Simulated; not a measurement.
Reactions of `[NH2][GeH2][NH2]`.

Calculated with an electronic-structure code (gas phase, PBE0-D4/def2-TZVP geometries, no zero-point term in ΔE). CCSD(T)/CBS adds triple-zeta CCSD(T) − MP2 to the extrapolated MP2 energy (def2 sets, frozen cores). This one scheme is used for every species. Elements past krypton have def2 core potentials. For Ge, Sn outer-core shells are correlated without core-valence functions, which leaves a few kJ/mol of doubt a bond. Scalar relativity is left out up to krypton. One conformer a species, not always the lowest.

Q: Order these by ΔE at CCSD(T)/CBS, lowest first. (Best estimate.)
A. `[NH2][GeH2][NH2]` + `C[S][Ge][F]` → `[NH2][GeH2][F]` + `C[S][Ge][NH2]`
B. `[NH2][GeH2][NH2]` + `N[SiH](F)[O][SnH3]` → `[NH2][GeH2][O][SiH](N)F` + `[NH2][SnH3]`
C. `[NH2][GeH2][NH2]` + `N[SiH](F)F` → `[NH2][GeH2][Si](N)(F)F` + NH₃
D. `[NH2][GeH2][NH2]` + `NCC(N)N` → `N[CH2][GeH2][NH2]` + `NC(N)N`
E. `[NH2][GeH2][NH2]` + CH₃OH → `[NH2][GeH2][CH2]O` + NH₃

A: A (-0.22 eV), B (+0.02 eV), C (+0.14 eV), E (+0.25 eV), D (+0.65 eV).

Largest T1 diagnostic: 0.015, for `C[S][Ge][F]`.

Wall times of runs on species here: PBE0-D4/def2-TZVP vibrational analysis (8 runs), 7.5 s to 1.9 min each. They ran on 2 to 4 threads of various AMD EPYC and Intel Xeon processors (where recorded). Some shared hosts; development build.
